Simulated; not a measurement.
Ir4+, configuration [Kr] 4d10 4f14 5s1.75 5p6 5d5 6s0.25 (fractional occupations, a model configuration). All-electron calculation, scalar-relativistic Kohn-Sham, HCTH/407, spin-polarised, spherical densities, point nucleus; open shells are filled with parallel spins first (spin-orbit coupling, left out, can overturn this in heavy ions). Program: a radial shooting solver on a logarithmic mesh with Libxc functionals.

Normalised radial functions P(r) = r R(r), r in bohr:

```
   r/bohr * 4f up, o 5p down, + 5d up (the largest magnitude, 1.33, reaches the edge; | marks zero, & curves that meet)
 0.001576                             &
 0.002448                             &
 0.003831                             &
 0.005948                             &o
 0.009236                             & o
  0.01434                             &  o
  0.02227                             *+   o
  0.03457                             *+    o
  0.05368                             |* +o
  0.08403                           o |  *  +
   0.1305                     o       |     + *
   0.2026                           o +                 *
   0.3145                     +       |          o               *
   0.4884                        +    |    o                     *
   0.7583           o                 |        +       *
    1.177        o                    |      *           +
    1.843                     o       |*            +
    2.862                            o*   +
    4.443                             &
    6.899                             &
```

4f up: eigenvalue -113.81 eV, 0 radial nodes, <r> = 0.533 bohr, 90 % of the charge inside 0.865 bohr. 5p down: eigenvalue -100.39 eV, 3 radial nodes at r = 0.0751, 0.217, 0.535 bohr, <r> = 1.11 bohr, 90 % of the charge inside 1.60 bohr. 5d up: eigenvalue -54.077 eV, 2 radial nodes at r = 0.199, 0.584 bohr, <r> = 1.45 bohr, 90 % of the charge inside 2.14 bohr.

Cost: the calculation behind this took 0.29 s of wall time on one thread (processor not recorded).
